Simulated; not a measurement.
Pr4+, 55 electrons, occupied as [Xe] 4f1. Method: scalar-relativistic Kohn-Sham, SCAN, spin-unpolarised, spherical densities, finite nucleus; meta-GGA in the generalised Kohn-Sham scheme; Fermi nuclear charge, rms radius 4.8919 fm; computed with a radial shooting solver on a logarithmic mesh with Libxc functionals.

Unscreened Slater integrals over Kohn-Sham orbitals (eV).

F0(4f,4f): 26.865
F2(4f,4f): 12.865
F4(4f,4f): 8.0887
F6(4f,4f): 5.8239
F0(4f,5p): 18.005
F2(4f,5p): 6.6158
G2(4f,5p): 3.4583
G4(4f,5p): 2.7099
F0(4f,5s): 19.655
G3(4f,5s): 3.9002
F0(4f,4d): 29.925
F2(4f,4d): 14.410
F4(4f,4d): 9.2108
G1(4f,4d): 17.045
G3(4f,4d): 10.688
G5(4f,4d): 7.5537
F0(5p,5p): 15.217
F2(5p,5p): 8.2886
F0(5p,5s): 16.031
G1(5p,5s): 10.888
F0(5p,4d): 18.839
F2(5p,4d): 5.6114
G1(5p,4d): 1.6090
G3(5p,4d): 1.5773
F0(5s,5s): 17.047
F0(5s,4d): 20.738
G2(5s,4d): 2.3090
F0(4d,4d): 34.164
F2(4d,4d): 17.424
F4(4d,4d): 11.670

Derived for the open shells (J is the average intra-shell exchange parameter used in DFT+U). 4f: F4/F2 = 0.629, F6/F2 = 0.453, J = (286 F2 + 195 F4 + 250 F6)/6435 = 1.043 eV.

Cost: the calculation behind this took 0.3 s of wall time on one thread of Intel Xeon Platinum 8259CL. The host was shared with other jobs.
